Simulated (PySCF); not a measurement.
Isomers of C8H9F.

All values: PBE0/pcSseg-1 (PySCF) at GFN2-xTB geometries, gas phase, one conformer each.

Question: Rank by the lowest IAO charge on any atom, highest value first.
A. `[CH:1]#[C:2][C@@H:3]1[CH2:4][C:5]([F:6])=[CH:7][C@@H:8]1[CH3:9]` with C2–C3–C4–C5 -144°, C3–C4–C5–F6 -169°, C5–C7–C8–C9 107°, C2–C3–C8–C7 144°
B. `[CH:1]#[C:2][CH2:3]/[C:4](=[CH:5]/[F:6])[CH2:7][CH:8]=[CH2:9]` with C2–C3–C4–C5 -108°, C3–C4–C7–C8 73°, C4–C7–C8–C9 -118°
C. `CC1=C[C@@H]2C/C(=C\F)[C@H]12`

Answer: B (-0.325 e), A (-0.419 e), C (-0.443 e).

Question: Rank by HOMO–LUMO gap, lowest first.
A. `[CH3:1][C:2]1=[CH:3][C@@H:4]2[CH:5]=[C:6]([CH2:7][F:8])[C@H:9]12` with C5–C6–C7–F8 2°
B. `[F:1][CH2:2]/[CH:3]=[CH:4]\[C:5]#[C:6][CH:7]1[CH2:8][CH2:9]1` with F1–C2–C3–C4 -145°
C. `[CH:1]#[C:2][C@@H:3]1[C:4]([F:5])=[CH:6][C@@H:7]1[CH2:8][CH3:9]` with C6–C7–C8–C9 75°
D. `[CH2:1]=[C:2]([F:3])[C:4](=[CH2:5])[C:6]#[C:7][CH2:8][CH3:9]` with C1–C2–C4–C5 180°
E. `[CH:1]#[C:2][CH2:3]/[C:4](=[CH:5]/[F:6])[CH2:7][CH:8]=[CH2:9]` with C2–C3–C4–C5 -108°, C3–C4–C7–C8 73°, C4–C7–C8–C9 -118°
F. `[CH:1]#[C:2][C@@H:3]1[CH:4]=[CH:5][CH2:6][CH2:7][C@H:8]1[F:9]` with C2–C3–C4–C5 -133°, C4–C5–C6–C7 -18°, C5–C6–C7–C8 50°, C6–C7–C8–F9 176°

Answer: D (5.47 eV), B (5.76 eV), A (6.53 eV), E (7.14 eV), F (7.56 eV), C (7.70 eV).

All values together:

| SMILES | μ (D) | HOMO (eV) | LUMO (eV) | lowest IAO charge (e) | highest IAO charge (e) | lowest Hirshfeld charge (e) | highest Hirshfeld charge (e) |
| --- | --- | --- | --- | --- | --- | --- | --- |
| CC1=C[C@@H]2C=C(CF)[C@H]12 | 2.06 | -6.73 | -0.20 | -0.436 (C) | +0.154 (H) | -0.122 (F) | +0.050 (H) |
| C#CC/C(=C/F)CC=C | 1.17 | -7.28 | -0.13 | -0.325 (C) | +0.200 (H) | -0.124 (C) | +0.090 (H) |
| C=C(F)C(=C)C#CCC | 2.35 | -6.79 | -1.31 | -0.409 (C) | +0.297 (C) | -0.126 (C) | +0.088 (C) |
| CC1=C[C@@H]2C/C(=C\F)[C@H]12 | 1.83 | -6.79 | 0.09 | -0.443 (C) | +0.162 (H) | -0.118 (C) | +0.054 (H) |
| C#C[C@@H]1CC(F)=C[C@@H]1C | 1.20 | -7.09 | 0.54 | -0.419 (C) | +0.284 (C) | -0.124 (C) | +0.090 (H) |
| C#C[C@@H]1C(F)=C[C@@H]1CC | 1.74 | -7.39 | 0.31 | -0.416 (C) | +0.293 (C) | -0.117 (C) | +0.092 (H) |
| FC/C=C\C#CC1CC1 | 2.45 | -6.61 | -0.85 | -0.329 (F) | +0.173 (H) | -0.130 (F) | +0.060 (H) |
| C#C[C@@H]1C=CCC[C@H]1F | 2.17 | -7.44 | 0.12 | -0.330 (F) | +0.201 (H) | -0.120 (C) | +0.091 (H) |
| C#C[C@@H]1C(CF)=C[C@@H]1C | 2.05 | -7.54 | -0.24 | -0.422 (C) | +0.200 (H) | -0.132 (F) | +0.090 (H) |

Conformers: `[CH3:1][C:2]1=[CH:3][C@@H:4]2[CH:5]=[C:6]([CH2:7][F:8])[C@H:9]12` with C5–C6–C7–F8 2°; `[CH:1]#[C:2][CH2:3]/[C:4](=[CH:5]/[F:6])[CH2:7][CH:8]=[CH2:9]` with C2–C3–C4–C5 -108°, C3–C4–C7–C8 73°, C4–C7–C8–C9 -118°; `[CH2:1]=[C:2]([F:3])[C:4](=[CH2:5])[C:6]#[C:7][CH2:8][CH3:9]` with C1–C2–C4–C5 180°; `[CH:1]#[C:2][C@@H:3]1[CH2:4][C:5]([F:6])=[CH:7][C@@H:8]1[CH3:9]` with C2–C3–C4–C5 -144°, C3–C4–C5–F6 -169°, C5–C7–C8–C9 107°, C2–C3–C8–C7 144°; `[CH:1]#[C:2][C@@H:3]1[C:4]([F:5])=[CH:6][C@@H:7]1[CH2:8][CH3:9]` with C6–C7–C8–C9 75°; `[F:1][CH2:2]/[CH:3]=[CH:4]\[C:5]#[C:6][CH:7]1[CH2:8][CH2:9]1` with F1–C2–C3–C4 -145°; `[CH:1]#[C:2][C@@H:3]1[CH:4]=[CH:5][CH2:6][CH2:7][C@H:8]1[F:9]` with C2–C3–C4–C5 -133°, C4–C5–C6–C7 -18°, C5–C6–C7–C8 50°, C6–C7–C8–F9 176°; `[CH:1]#[C:2][C@@H:3]1[C:4]([CH2:5][F:6])=[CH:7][C@@H:8]1[CH3:9]` with C3–C4–C5–F6 64°.

Timing: 9 timed runs behind this (PBE0/pcSseg-1 NMR shielding; inputs of 18 atoms) took 32 to 71 s of wall time each (median 63 s), on one thread of various Arm Neoverse processors. The hosts were shared, so the times are rough.
